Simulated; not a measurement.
Molecule: C2Si, net charge 0, singlet state. SMILES: [C][C][Si]
Geometry: linear Si-C-C chain, optimised at B3LYP-D3(BJ)/def2-TZVP; this is not the T-shaped ring that is the molecule's ground-state structure.

Property: vertical electron affinity (to the doublet state of charge -1; a negative value means that the extra electron is unbound and the number depends on the basis; each state is the SCF solution reached for its spin; the UHF <S^2> is 0.87 for the doublet (pure: 0.75); for the singlet the Hartree-Fock reference is unstable and T1 is 0.020), in eV. Correlated levels leave the core frozen; radicals and triplets are spin-unrestricted; no spin-orbit term is included. Non-relativistic. Rows without aug- sets lack part of the diffuse shells that anions need, so they hang on the basis. 

```tsv
level	program	vertical electron affinity (eV)
SVWN5/def2-TZVPD	unnamed code	[?]
PBE/def2-TZVPD	unnamed code	1.59
r2SCAN/def2-TZVPD	unnamed code	1.73
B3LYP/def2-TZVPD	unnamed code	1.58
PBE0/def2-TZVPD	unnamed code	1.66
BHLYP/def2-TZVPD	unnamed code	1.52
CAM-B3LYP/def2-TZVPD	unnamed code	1.64
wB97M-V/def2-TZVPD	unnamed code	[?]
wB97X-V/def2-TZVPD	unnamed code	1.58
wB97X/def2-TZVPD	unnamed code	[?]
CCSD/aug-cc-pV(D+d)Z	unnamed code	1.46
CCSD/aug-cc-pV(T+d)Z	unnamed code	1.57
CCSD(T)/aug-cc-pV(D+d)Z	unnamed code	1.40
CCSD(T)/aug-cc-pV(T+d)Z	unnamed code	[?]
```

Task: Some entries are withheld; supply them.

Result: 
- SVWN5/def2-TZVPD, vertical electron affinity (eV): 1.67
- wB97M-V/def2-TZVPD, vertical electron affinity (eV): 1.41
- wB97X/def2-TZVPD, vertical electron affinity (eV): 1.65
- CCSD(T)/aug-cc-pV(T+d)Z, vertical electron affinity (eV): 1.53
